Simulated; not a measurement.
## A substitution series on Ge: H to CH3

On one Ge centre, n of the H ligands are replaced by CH3. The atomisation energy (no zero-point term) y in kJ/mol at CCSD(T)/def2-TZVPP. Shapes, held fixed at every level: PBE0-D4/def2-TZVP. Programs: an electronic-structure code.

| molecule | n | y (kJ/mol) |
| --- | --- | --- |
| GeH4 | 0 | 1237 |
| GeH3(CH3) | 1 | 2473 |
| GeH2(CH3)2 | 2 | 3711 |
| GeH(CH3)3 | 3 | ? |
| Ge(CH3)4 | 4 | 6193 |

Problem. Fit y = c + s·n to the known rows and predict GeH(CH3)3.

Solution. 
1. Means of the 4 rows: n = 1.75000, y = 3403.5.
2. Σ(Δn)² = 8.75, Σ(Δn·Δy) = 10842, so the slope is 10842/8.75 = 1239.1.
3. Intercept: 3403.5 − (1239.1) × 1.75000 = 1235.1. The largest residual of the fit is 2.3.
4. GeH(CH3)3: 1235.1 + (1239.1) × 3 = 4952 kJ/mol.

The run gave 4951 kJ/mol, so the prediction is off by +1 kJ/mol, within the scatter of the fit. The steps are nearly additive. The slope is the difference between a Ge–CH3 and a Ge–H bond with the ligands’ own bonds. Other levels give for GeH(CH3)3: HF/def2-TZVPP 3830; B3LYP-D4/def2-TZVPP 5023; CCSD/def2-TZVPP 4901 kJ/mol. Relativity is left out for Ge unless named. Correlated rows may include outer-core shells of Ge, which these sets cover unevenly.

Time and hardware: 10 timed runs behind this (inputs of 5 to 17 atoms) took 0.95 s to 2.8 min of wall time each (median 6.5 s), on 2 to 4 threads of AMD EPYC 7R13 or Intel Xeon Platinum 8488C (where recorded), plus one NVIDIA H100 GPU for 3 of the runs. Some hosts and some GPUs were shared, and the program was a development build.
